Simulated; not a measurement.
Q: Charge is removed step by step from the 6d5/2 level of neutral meitnerium, starting from [Rn] 5f14 6d(3/2: 4, 5/2: 3) 7s2. Code: a radial shooting solver on a logarithmic mesh with Libxc functionals. Model: Dirac Kohn-Sham, PBE, spin-unpolarised, spherical densities, finite nucleus; Fermi nuclear charge, rms radius 6.02 fm (estimated from 0.836 A^(1/3) + 0.57 fm). At the starting occupation the eigenvalue is -4.873 eV. Estimate the energy to remove one whole electron from this level, the eigenvalue at the end, and how far E(n) bends from a straight line.

A: Delta-SCF 9.305 eV; final eigenvalue -13.972 eV; the deviation from the straight line is -1.139 eV at 0.5 electron removed, the largest on the grid computed. Slater's transition state (half an electron removed) gives 9.247 eV. Integrating minus the eigenvalue over the occupation (Janak's theorem) gives 9.305 eV. The mean slope of the eigenvalue, de/dn, is 9.10 eV per electron.

Run times: 5 timed runs behind this took 0.22 to 0.23 s of wall time each (median 0.23 s), on one thread (processor not recorded).
